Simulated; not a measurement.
Polarisabilities and homonuclear dispersion coefficients (atomic units). All-electron calculation, scalar-relativistic Kohn-Sham, LDA (Slater exchange, VWN5 correlation), spin-polarised, spherical densities, finite nucleus; open shells are filled with parallel spins first (spin-orbit coupling, left out, can overturn this in heavy ions); Fermi nuclear charge, rms radius of each element as measured or else 0.836 A^(1/3) + 0.57 fm. Program: a radial shooting solver on a logarithmic mesh with Libxc functionals. Response by self-consistent Sternheimer equations with the Hartree and adiabatic LDA kernel, the relativistic mass of each level held fixed and spin-orbit coupling left out. For heavy and open-shell atoms this level of theory can miss by tens of per cent. "Uncoupled" leaves out the induced potential. Quadrupole and octupole values are given only where no p, d or f shell is open.

| species | configuration | alpha1 (bohr^3) | alpha1, uncoupled | alpha2 (bohr^5) | alpha3 (bohr^7) | C6 | C8 | recommended alpha1 |
|---|---|---|---|---|---|---|---|---|
| Cf+ | [Rn] 5f10 7s1 | 49.05 | 84.36 | - | - | 437.9 | - | - |
| Bk | [Rn] 5f9 7s2 | 123.8 | 236.1 | - | - | 1816 | - | 125 +/- 25 |
| Se+ | [Ar] 3d10 4s2 4p3 | 14.20 | 21.77 | - | - | 87.52 | - | - |
| Sr | [Kr] 5s2 | 178.3 | 326.1 | 4483 | 110100 | 2755 | 348500 | 197.2 +/- 0.2 |
| Es+ | [Rn] 5f11 7s1 | 47.01 | 78.83 | - | - | 411.1 | - | - |
| Xe2+ | [Kr] 4d10 5s2 5p4 | 12.70 | 21.26 | - | - | 91.19 | - | - |

Recommended values: Schwerdtfeger and Nagle, table of static dipole polarisabilities (2023 update), measured or computed.

Run times: 6 timed runs behind this took 1.6 to 9.8 s of wall time each (median 3.4 s), on one thread (processor not recorded).
